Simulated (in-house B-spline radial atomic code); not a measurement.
Whole-atom quantities along the 47-electron series, configuration [Kr] 4d10 4f1. Breit and QED terms are first order and not part of the total energy; the density at the nucleus is averaged over the nuclear charge. Computed with a B-spline radial code for spherical atoms: Dirac-Hartree-Fock, average of the configuration, finite nuclei.

```csv
ion,Z,E/Z² (Eh),Σ<r²> (bohr²),n(0)/Z³ (bohr⁻³),Lamb diamagnetic shielding (ppm),repulsion over attraction,Breit energy (eV),self-energy (eV),vacuum polarisation (eV),Dirac less non-relativistic energy (Eh)
Ta26+,73,-2.8744,5.3549,3.103,8916.37,0.11256,436.69,361.75,-64.254,-818.01
W27+,74,?,?,?,?,?,?,?,?,?
Re28+,75,-2.9052,4.9063,3.3568,9266.24,0.10964,479.4,401.41,-73.375,-924.5
Os29+,76,-2.9205,4.7028,3.4861,9444.07,0.10821,501.86,422.56,-78.356,-981.79
Ir30+,77,-2.9357,4.5117,3.6352,9624.04,0.1068,525.09,444.66,-83.663,-1042.02
Pt31+,78,-2.9509,4.3319,3.7838,9806.11,0.10541,549.1,467.73,-89.289,-1105.2
Au32+,79,-2.966,4.1626,3.9443,9990.45,0.10405,573.92,491.81,-95.27,-1171.51
Hg33+,80,-2.9811,4.0029,4.1083,10177.1,0.1027,599.55,516.97,-101.62,-1241.05
Tl34+,81,?,?,?,?,?,?,?,?,?
Pb35+,82,-3.0111,3.7093,4.4701,10557.8,0.10005,653.39,570.67,-115.53,-1390.43
Bi36+,83,-3.0261,3.5743,4.6656,10752,0.09876,681.63,599.31,-123.15,-1470.54
Po37+,84,-3.0411,3.4463,4.8634,10948.9,0.097483,710.78,629.2,-131.23,-1554.43
At38+,85,-3.0561,3.3249,5.1,11148.9,0.09622,740.89,660.4,-139.86,-1642.42
Rn39+,86,-3.0711,3.2096,5.2709,11351.2,0.094979,771.91,692.94,-148.88,-1734.13
Fr40+,87,?,?,?,?,?,?,?,?,?
Ra41+,88,-3.1012,2.9957,5.7715,11766.4,0.092535,837.01,762.44,-168.94,-1931.27
Ac42+,89,-3.1164,2.8964,6.0811,11979.3,0.091332,871.15,799.54,-180.03,-2036.98
Th43+,90,-3.1315,2.8017,6.3131,12194.9,0.090149,906.29,838.27,-191.58,-2146.99
Pa44+,91,-3.1468,2.7114,6.6821,12415.4,0.088972,942.63,878.78,-204.21,-2262.81
U45+,92,-3.162,2.6253,6.9132,12638.2,0.087818,979.99,921.09,-217.2,-2382.91
Np46+,93,-3.1775,2.5429,7.3485,12867,0.086663,1018.66,965.42,-231.6,-2509.73
Pu47+,94,-3.1929,2.4642,7.6111,13098,0.085533,1058.4,1011.76,-246.32,-2640.98
```

Fill in the row of W27+.

E/Z² (Eh): -2.8899; Σ<r²> (bohr²): 5.1232; n(0)/Z³ (bohr⁻³): 3.2254; Lamb diamagnetic shielding (ppm): 9090.34; repulsion over attraction: 0.11109; Breit energy (eV): 457.68; self-energy (eV): 381.15; vacuum polarisation (eV): -68.675; Dirac less non-relativistic energy (Eh): -869.93.

Fill in the row of Tl34+.

E/Z² (Eh): -2.9961; Σ<r²> (bohr²): 3.852; n(0)/Z³ (bohr⁻³): 4.2866; Lamb diamagnetic shielding (ppm): 10366.2; repulsion over attraction: 0.10137; Breit energy (eV): 626.04; self-energy (eV): 543.24; vacuum polarisation (eV): -108.37; Dirac less non-relativistic energy (Eh): -1313.99.

Fill in the row of Fr40+.

E/Z² (Eh): -3.0861; Σ<r²> (bohr²): 3.1; n(0)/Z³ (bohr⁻³): 5.5194; Lamb diamagnetic shielding (ppm): 11557.2; repulsion over attraction: 0.093749; Breit energy (eV): 803.96; self-energy (eV): 726.93; vacuum polarisation (eV): -158.61; Dirac less non-relativistic energy (Eh): -1830.48.

With what power of Z does the column «vacuum polarisation (eV)» change over this range?

A fit of the logarithm of its size against log Z from Z = 73 to 94 has slope 5.31.

Run times: 44 timed runs behind this needed 0.05 to 2.7 s of wall time each (median 0.32 s), on one thread (processor not recorded).
